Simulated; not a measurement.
The table gives one normalised radial function P(r) = r R(r) (large component) of At79+ in [He] 2s2 2p2 (r in bohr). Calculated with a radial shooting solver on a logarithmic mesh with Libxc functionals: Dirac Kohn-Sham, BLYP, spin-unpolarised, spherical densities, finite nucleus; open shells fill j = l - 1/2 first; Fermi nuclear charge, rms radius 5.5391 fm.

r	P
0.001663	0.0454
0.0022	0.0755
0.002911	0.1249
0.003852	0.2044
0.005097	0.3303
0.006744	0.5250
0.008923	0.8162
0.01181	1.2325
0.01562	1.7909
0.02067	2.4738
0.02735	3.1967
0.03618	3.7833
0.04788	3.9874
0.06335	3.6059
0.08382	2.6641
0.1109	1.5070
0.1467	0.5990
0.1942	0.1497

Which n and l does it have? It may be an empty orbital.

Answer. n = 2, l = 1: the number of nodes gives n - l - 1 = 0, the rise at small r points to l (this Dirac orbital starts outside the nucleus as r^gamma with gamma = sqrt((l + 1)^2 - (Z/c)^2) = 1.90; the j = 3/2 orbital of l + 1 starts with the same power, but with a smaller coefficient, and then steepens), and the extent must fit the shell. The curve is that of 2p3/2; the two j differ most near the nucleus, where j = l - 1/2 has the larger amplitude, and in heavy atoms j = l - 1/2 is also the more compact. 2p3/2 (empty): eigenvalue -22643 eV, 0 radial nodes, <r> = 0.0588 bohr, 90 % of the charge inside 0.0949 bohr.

Time and hardware: the calculation behind this needed 0.03 s of wall time on one thread (processor not recorded).
